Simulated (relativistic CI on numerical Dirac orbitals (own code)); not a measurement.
## Th3+: 6p photoemission

Computed with this model: Dirac-Coulomb-Breit CI, separate exchange-only KLI orbitals for each configuration, model QED (radiative potential, 1s self-energy scaled to tabulated hydrogen-like ionisation energies), valence Slater integrals scaled by 0.9, multiplet model of photoemission in the sudden approximation; configurations [Rn] 5f → [Xe] 4f14 5d10 5f 6s2 6p5; 80 K; Lorentzian 0.8 eV and Gaussian 0.5 eV FWHM. Energies are those of the free ion, without screening or charge transfer. The energies are binding energies and can lie tens of eV above those of solids. S is read from ⟨S²⟩ = S(S + 1).

free ion: ground-state S = 0.50, centroid 48.00 eV. Peaks (eV, height): 45.0 (100), 53.2 (51), 54.5 (38).

Strongest unbroadened transitions for free ion:

```csv
Energy (eV),Relative strength
44.00,33.5
44.61,38.7
44.98,100.0
45.45,35.5
45.80,42.8
46.42,0.3
47.03,18.3
53.19,78.1
53.80,0.2
54.09,0.3
54.58,54.8
```
